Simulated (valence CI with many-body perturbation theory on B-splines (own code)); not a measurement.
Results of a calculation; reference values are marked as such.
# Energy levels of Cn CVII

Method: configuration interaction combined with many-body perturbation theory (CI+MBPT): four valence electrons over a frozen Dirac-Fock core [He], a basis of 11 s, 11 p, 10 d, 8 f, 5 g, 2 h functions for each j, with the one-electron correlation potential Σ1, the two-electron term Σ2, the three-electron term Σ3, Breit, model QED; selected CI, second order for the rest, scaled by the run's own slope (own B-spline code, finite nucleus).

The last digits are not significant, and no measured levels were compared; by estimate large intervals hold to a few tenths of a per cent, small ones and those within an open d or f shell to about a per cent. Among the levels kept, up to 1900 cm⁻¹ of a level comes from second order outside the variational space, and about a tenth of that is noise between levels of different J, which matters for small intervals. The start configuration was taken from a lighter ion of the sequence.

Levels 1 to 45 of 91, with energies above the lowest level, (2s^2 2p1/2^2) J=0. "Leading %" is the weight of the configuration and term that name the level; weights of strongly mixed levels are sums over their largest components and can fall short. In the jj column 3d3/2^4 stands for four electrons in 3d with j = 3/2.

| No. | Configuration | Term | J | E (× 10³ cm⁻¹) | Leading % | g | Leading jj |
| --- | --- | --- | --- | --- | --- | --- | --- |
| 1 | 2s2 2p2 | 3P | 0 | 0.00 | 67 |  | 2s^2 2p1/2^2 (100 %) |
| 2 | 2s2 2p2 | 3P | 1 | 90507 | 100 | 1.428 | 2s^2 2p1/2 2p3/2 (100 %) |
| 3 | 2s2 2p2 | 1D | 2 | 90576 | 66 | 1.067 | 2s^2 2p1/2 2p3/2 (100 %) |
| 4 | 2s 2p3 | 3P° | 2 | 94881 | 50 | 1.408 | 2s 2p1/2^2 2p3/2 (100 %) |
| 5 | 2s 2p3 | 1P° | 1 | 96225 | 33 | 1.088 | 2s 2p1/2^2 2p3/2 (100 %) |
| 6 | 2s2 2p2 | 3P | 2 | 182160 | 66 | 1.245 | 2s^2 2p3/2^2 (99 %) |
| 7 | 2s2 2p2 | 1S | 0 | 183130 | 66 |  | 2s^2 2p3/2^2 (99 %) |
| 8 | 2s 2p3 | 5S° | 2 | 185270 | 51 | 1.501 | 2s 2p1/2 2p3/2^2 (100 %) |
| 9 | 2s 2p3 | 3D° | 3 | 185560 | 100 | 1.229 | 2s 2p1/2 2p3/2^2 (100 %) |
| 10 | 2s 2p3 | 3P° | 0 | 186860 | 100 |  | 2s 2p1/2 2p3/2^2 (100 %) |
| 11 | 2s 2p3 | 1D° | 2 | 187120 | 74 | 0.984 | 2s 2p1/2 2p3/2^2 (100 %) |
| 12 | 2s 2p3 | 3S° | 1 | 187150 | 50 | 1.264 | 2s 2p1/2 2p3/2^2 (100 %) |
| 13 | 2s 2p3 | 3P° | 1 | 187180 | 61 | 1.203 | 2s 2p1/2 2p3/2^2 (100 %) |
| 14 | 2p4 | 3P | 2 | 191780 | 66 | 1.248 | 2p1/2^2 2p3/2^2 (99 %) |
| 15 | 2p4 | 1S | 0 | 192760 | 66 |  | 2p1/2^2 2p3/2^2 (99 %) |
| 16 | 2s2 2p 3s | 3P° | 0 | 246150 | 100 |  | 2s^2 2p1/2 3s (100 %) |
| 17 | 2s2 2p 3s | 3P° | 1 | 246160 | 67 | 1.235 | 2s^2 2p1/2 3s (100 %) |
| 18 | 2s2 2p 3p | 3D | 1 | 247280 | 74 | 0.566 | 2s^2 2p1/2 3p1/2 (100 %) |
| 19 | 2s2 2p 3p | 3P | 0 | 248270 | 66 |  | 2s^2 2p1/2 3p1/2 (98 %) |
| 20 | 2s 2p2 3s | 5P | 1 | 250300 | 38 | 1.913 | 2s 2p1/2^2 3s (100 %) |
| 21 | 2s 2p2 3s | 3P | 0 | 251040 | 66 |  | 2s 2p1/2^2 3s (98 %) |
| 22 | 2s 2p2 3p | 3P° | 1 | 251610 | 33 | 1.244 | 2s 2p1/2^2 3p1/2 (100 %) |
| 23 | 2s 2p2 3p | 3P° | 0 | 251690 | 55 |  | 2s 2p1/2^2 3p1/2 (100 %) |
| 24 | 2s2 2p 3p | 3D | 2 | 274430 | 50 | 1.103 | 2s^2 2p1/2 3p3/2 (100 %) |
| 25 | 2s2 2p 3p | 3P | 1 | 274460 | 50 | 1.488 | 2s^2 2p1/2 3p3/2 (100 %) |
| 26 | 2s2 2p 3d | 3F° | 2 | 275300 | 75 | 0.701 | 2s^2 2p1/2 3d3/2 (100 %) |
| 27 | 2s2 2p 3d | 3D° | 1 | 275510 | 50 | 0.820 | 2s^2 2p1/2 3d3/2 (100 %) |
| 28 | 2s 2p3 | 3P° | 2 | 277990 | 50 | 1.395 | 2s 2p3/2^3 (100 %) |
| 29 | 2s 2p2 3p | 3P° | 2 | 278590 | 38 | 1.441 | 2s 2p1/2^2 3p3/2 (100 %) |
| 30 | 2s 2p2 3p | 3D° | 1 | 278730 | 28 | 1.148 | 2s 2p1/2^2 3p3/2 (100 %) |
| 31 | 2s 2p3 | 1P° | 1 | 279330 | 34 | 1.096 | 2s 2p3/2^3 (100 %) |
| 32 | 2s 2p2 3d | 3D | 1 | 279500 | 49 | 0.481 | 2s 2p1/2^2 3d3/2 (100 %) |
| 33 | 2s 2p2 3d | 3D | 2 | 279500 | 30 | 1.044 | 2s 2p1/2^2 3d3/2 (100 %) |
| 34 | 2s2 2p 3d | 3F° | 3 | 280840 | 45 | 1.058 | 2s^2 2p1/2 3d5/2 (100 %) |
| 35 | 2s2 2p 3d | 3P° | 2 | 280840 | 48 | 1.272 | 2s^2 2p1/2 3d5/2 (100 %) |
| 36 | 2p4 | 3P | 1 | 283040 | 100 | 1.428 | 2p1/2 2p3/2^3 (100 %) |
| 37 | 2p4 | 1D | 2 | 283100 | 67 | 1.065 | 2p1/2 2p3/2^3 (100 %) |
| 38 | 2s 2p2 3d | 3D | 3 | 284890 | 40 | 1.284 | 2s 2p1/2^2 3d5/2 (100 %) |
| 39 | 2s 2p2 3d | 3D | 2 | 285090 | 27 | 1.043 | 2s 2p1/2^2 3d5/2 (100 %) |
| 40 | 2s2 2p 4s | 3P° | 0 | 328410 | 100 |  | 2s^2 2p1/2 4s (100 %) |
| 41 | 2s2 2p 4s | 3P° | 1 | 328430 | 67 | 1.248 | 2s^2 2p1/2 4s (100 %) |
| 42 | 2s2 2p 4p | 3D | 1 | 328860 | 74 | 0.579 | 2s^2 2p1/2 4p1/2 (100 %) |
| 43 | 2s2 2p 4p | 3P | 0 | 329150 | 67 |  | 2s^2 2p1/2 4p1/2 (100 %) |
| 44 | 2s 2p2 4s | 5P | 1 | 332530 | 38 | 1.926 | 2s 2p1/2^2 4s (100 %) |
| 45 | 2s 2p2 4s | 3P | 0 | 332730 | 67 |  | 2s 2p1/2^2 4s (100 %) |

Where two levels of one J and parity lie close, their mixing, g and order are uncertain.

The ionisation energy to 2s2 2p 2P°_1/2 of the next ion comes out as 52472 eV. All 91 levels together are meant to be complete up to 355360 × 10³ cm⁻¹.

Timing: the calculation behind this took 3.1 min of wall time on one thread of Arm Neoverse N1. The host was shared with other jobs, which can slow a run.
